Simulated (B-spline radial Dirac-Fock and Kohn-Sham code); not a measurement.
## Magnetic form factor of the 5f shell of Cm

System: the Cm atom in the configuration 1s2 2s2 2p6 3s2 3p6 3d10 4s2 4p6 4d10 4f14 5s2 5p6 5d10 5f7 6s2 6p6 6d1 7s2.

Input file task.json (cfg lists n, l and occupation; rrms is the nuclear radius in fm):

```json
{"items": [{
  "Z": 96,
  "q": 0,
  "cfg": [[1, 0, 2], [2, 0, 2], [2, 1, 6], [3, 0, 2], [3, 1, 6], [3, 2, 10], [4, 0, 2], [4, 1, 6], [4, 2, 10], [4, 3, 14], [5, 0, 2], [5, 1, 6], [5, 2, 10], [5, 3, 7], [6, 0, 2], [6, 1, 6], [6, 2, 1], [7, 0, 2]],
  "A": 247,
  "rrms": 5.8153,
  "do": ["scatter"],
  "s": [0.0, 0.05, 0.1, 0.15, 0.2, 0.25, 0.3, 0.35, 0.4, 0.45, 0.5, 0.6, 0.7, 0.8, 0.9, 1.0, 1.1, 1.2, 1.4, 1.6, 1.8, 2.0, 2.5, 3.0, 3.5, 4.0, 5.0, 6.0],
  "pz": [0, 0.1, 0.2, 0.3, 0.4, 0.5, 0.6, 0.8, 1.0, 1.2, 1.4, 1.6, 1.8, 2.0, 2.5, 3.0, 4.0, 5.0, 7.0, 10.0, 15.0, 20.0, 30.0, 40.0, 60.0, 100.0],
  "hv_scatter": [1000, 2000, 5000, 8047.8, 10000, 17479.3, 20000, 30000, 50000, 100000, 200000, 500000, 1000000]
}]}
```

Run with: `python xray_run.py task.json out`

Method: configuration-average Dirac-Fock orbitals. Computed with a radial finite-basis atomic code. ⟨j_K⟩ is the integral of the 5f radial density with the spherical Bessel function j_K(4πsr), s = sin θ/λ.

```tsv
s (Å⁻¹)	⟨j0⟩	⟨j2⟩	⟨j4⟩	⟨j6⟩
0	1.0000	0.0000	0.0000	0.0000
0.05	0.9680	0.0127	0.0001	0.0000
0.1	0.8796	0.0465	0.0012	0.0000
0.15	0.7530	0.0915	0.0051	0.0002
0.2	0.6100	0.1366	0.0129	0.0010
0.25	0.4687	0.1739	0.0247	0.0028
0.3	0.3412	0.1990	0.0391	0.0060
0.35	0.2338	0.2112	0.0545	0.0105
0.4	0.1483	0.2116	0.0695	0.0163
0.45	0.0839	0.2026	0.0826	0.0229
0.5	0.0380	0.1868	0.0932	0.0300
0.6	-0.0110	0.1444	0.1052	0.0439
0.7	-0.0230	0.0998	0.1056	0.0553
0.8	-0.0169	0.0615	0.0973	0.0628
0.9	-0.0045	0.0326	0.0836	0.0660
1	0.0077	0.0133	0.0676	0.0652
1.1	0.0170	0.0021	0.0518	0.0614
1.2	0.0225	-0.0032	0.0375	0.0555
1.4	0.0242	-0.0031	0.0160	0.0408
1.6	0.0190	0.0024	0.0041	0.0264
```

Radial moments of the shell: ⟨r²⟩ = 1.771, ⟨r⁴⟩ = 6.707, ⟨r⁶⟩ = 52.64 in powers of bohr.
